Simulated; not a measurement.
# C2H5ClGe: structure from calculated spectroscopic constants

These gas-phase data were calculated for one isomer of C2H5ClGe at B3LYP-D3(BJ)/def2-SVP (harmonic, unscaled wavenumbers; equilibrium rotational constants with average atomic masses):

```
rotational constants            : 8.63, 1.584, 1.361 GHz
all wavenumbers above 1500 cm⁻¹ : 3193, 3156, 2141, 2140, 2137, 1645
```

Candidates:

(1) `Cl/C=[CH]\[GeH3]`, a singlet
(2) `Cl/C=[CH]/[GeH3]`, a singlet
(3) `C=[C](Cl)[GeH3]`, a singlet

Q: Which candidate do the data belong to? Where the bands don't settle it, estimate the moments of inertia from typical bond lengths.

A: Candidate (1). The rotational constants decide: (2) would give 31.8, 0.9471, 0.9304 GHz; (3) would give 6.242, 1.93, 1.502 GHz.

The same quantities for all candidates:

```
     rotational constants (GHz)         wavenumbers above 1500 cm⁻¹  E above the lowest, B3LYP-D3(BJ)/def2-SVP (kcal/mol)
(1)          8.63, 1.584, 1.361  3193, 3156, 2141, 2140, 2137, 1645                                                   0.0
(2)        31.8, 0.9471, 0.9304  3191, 3165, 2139, 2130, 2128, 1642                                                   0.4
(3)          6.242, 1.93, 1.502  3235, 3136, 2149, 2147, 2135, 1666                                                   0.8
```

Harmonic stretches to hydrogen usually lie a few per cent above observed fundamentals. Programs: an electronic-structure code.

Time and hardware: 6 timed runs behind this (inputs of 9 atoms) took 60 s to 4.8 min of wall time each (median 3.4 min), on 2 threads of Intel Xeon at 2.5 GHz (Skylake/Cascade Lake). Launch command: `dft run input.yaml --threads 2 --pin off --max-ram 5220MiB --events-out events.jsonl --progress --plain --runs-dir runs`. The hosts were shared with other jobs. The program was a development build.
